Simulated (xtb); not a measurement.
xtb input (GFN-FF):

```bash
xtb mol.xyz --gfnff --opt tight --chrg 0 --uhf 0
```
mol.xyz:
```
8

Si    -0.05872725    -0.00724287     0.33203254
O     -0.80451231     1.24763084    -0.42874358
O     -0.60542083    -1.35098264    -0.42794507
O      1.57349692     0.03044867     0.24881180
H     -0.35253913     0.00772890     1.77202935
H     -0.67042272     2.13553562    -0.08857832
H     -1.45365963    -1.29023132    -0.87461771
H      1.99029259    -0.16840815    -0.59427406
```

End of the output:

```
         :::::::::::::::::::::::::::::::::::::::::::::::::::::
         ::                     SUMMARY                     ::
         :::::::::::::::::::::::::::::::::::::::::::::::::::::
         :: total energy              -0.933247138314 Eh    ::
         :: gradient norm              0.000592269100 Eh/a0 ::
         ::.................................................::
         :: bond energy               -0.802304194870 Eh    ::
         :: angle energy               0.013046097545 Eh    ::
         :: torsion energy             0.000730699531 Eh    ::
         :: repulsion energy           0.070377253866 Eh    ::
         :: electrostat energy        -0.212648685530 Eh    ::
         :: dispersion energy         -0.002403658420 Eh    ::
         :: HB energy                  0.000000000000 Eh    ::
         :: XB energy                  0.000000000000 Eh    ::
         :: bonded atm energy         -0.000044650436 Eh    ::
         :: external energy            0.000000000000 Eh    ::
         :: add. restraining           0.000000000000 Eh    ::
         :: total charge               0.000000000000 e     ::
         :::::::::::::::::::::::::::::::::::::::::::::::::::::

           -------------------------------------------------
          |                Property Printout                |
           -------------------------------------------------

molecular dipole:
                 x           y           z       tot (Debye)
 q only:       -0.165       0.318      -0.007       0.912
           -------------------------------------------------
          |                Geometry Summary                 |
           -------------------------------------------------

      molecular mass/u    :       80.1154765
   center of mass at/Å    :       -0.0057987       0.0021695      -0.0220539
  moments of inertia/u·Å² :        0.7341454E+02   0.7724258E+02   0.1360778E+03
rotational constants/cm⁻¹ :        0.2296225E+00   0.2182427E+00   0.1238823E+00

 * 7 selected distances

     #   Z          #   Z                                           value/Å
     1  14 Si       2   8 O                                       1.6501203
     1  14 Si       3   8 O                                       1.6516142 (max)
     1  14 Si       4   8 O                                       1.6501938
     1  14 Si       5   1 H                                       1.4529183
     2   8 O        6   1 H                                       0.9743858
     3   8 O        7   1 H                                       0.9737039
     4   8 O        8   1 H                                       0.9729499 (min)

 * 3 distinct bonds (by element types)

   Z      Z             #   av. dist./Å        max./Å        min./Å
Note: The following floating-point exceptions are signalling: IEEE_UNDERFLOW_FLAG IEEE_DENORMAL
normal termination of xtb
   1 H    8 O           3     0.9736799     0.9743858     0.9729499
   1 H   14 Si          1     1.4529183     1.4529183     1.4529183
   8 O   14 Si          3     1.6506427     1.6516142     1.6501203

optimized geometry written to: xtbopt.xyz

           -------------------------------------------------
          | TOTAL ENERGY               -0.933247138314 Eh   |
          | GRADIENT NORM               0.000592269100 Eh/α |
           -------------------------------------------------
########################################################################
[WARNING] Runtime exception occurred
-1- gfnff_setup: Could not read topology file.
########################################################################

------------------------------------------------------------------------
------------------------------------------------------------------------
 total:
 SCF:
 ANC optimizer:
```
